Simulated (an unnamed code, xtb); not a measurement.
One start relaxed at several levels (xtb for GFN2-xTB, else the unnamed code in def2-TZVP; the unnamed code runs restricted): H8O2Si3 (intended: SMILES O[SiH2][Si@H](O)[SiH3]), torsions set: O1-Si2-Si3-Si5 = 0 deg, H6-O1-Si2-Si3 = -60 deg, Si2-Si3-O4-H10 = -60 deg.

```xyz
13

O     -0.8616    -1.6142    -1.4524
Si     0.7629    -1.1422    -1.1636
Si     0.7914     0.6621     0.1524
O      1.6476     0.3091     1.5975
Si    -1.3087     1.2387     0.6453
H     -1.2294    -1.8081    -0.5536
H      1.4181    -0.8239    -2.4410
H      1.4817    -2.2402    -0.5007
H      1.4518     1.7712    -0.5513
H      1.1464    -0.4381     2.0113
H     -2.0363     1.5324    -0.5981
H     -1.9638     0.1244     1.3459
H     -1.3001     2.4290     1.5083
```
Charge 0, spin multiplicity 1.

Bonds are judged by distance (1.2 times the sum of covalent radii, 1.32 for bridging hydrogen, 1.5 where pieces are held stiffly; atoms across a flat four-ring of two O, N, S or halogen bridges, and doubly bridged s-block atoms, are not joined).

```json
[
 {"level": "GFN2-xTB", "first stationary point": "minimum", "lowering from it (kcal/mol)": "0.0", "final structure": "same bonds", "point group": "C1", "O–Si bonds (Å)": "1.632 to 1.642", "Si–Si bonds (Å)": "2.312 to 2.327", "O–H bonds (Å)": "0.952", "lowest mode (cm⁻¹)": "36", "rough cost (core-s, shared machine)": "-"},
 {"level": "PBE", "first stationary point": "minimum", "lowering from it (kcal/mol)": "0.0", "final structure": "same bonds", "point group": "C1", "O–Si bonds (Å)": "1.674 to 1.682", "Si–Si bonds (Å)": "2.366 to 2.372", "O–H bonds (Å)": "0.970", "lowest mode (cm⁻¹)": "45", "rough cost (core-s, shared machine)": "700"},
 {"level": "B3LYP (VWN5)", "first stationary point": "minimum", "lowering from it (kcal/mol)": "0.0", "final structure": "same bonds", "point group": "C1", "O–Si bonds (Å)": "1.661 to 1.669", "Si–Si bonds (Å)": "2.366 to 2.372", "O–H bonds (Å)": "0.960 to 0.961", "lowest mode (cm⁻¹)": "43", "rough cost (core-s, shared machine)": "1000"}
]
```

GFN2-xTB: Another start of this set ends 0.79 kcal/mol lower at this level (same bonds; that end against this one: sorted bond angles differing by up to 9°; H–O–Si–Si torsions 56/65/176° against 57/60/69°; C1).
PBE: Another start of this set ends 0.83 kcal/mol lower at this level (same bonds; that end against this one: sorted bond angles differing by up to 13°; O–Si–Si–O torsions 2° against 173°; C1).
B3LYP (VWN5): Another start of this set ends 1.29 kcal/mol lower at this level (same bonds; that end against this one: sorted bond angles differing by up to 9°; O–Si–Si–O torsions 37° against 175°; C1).
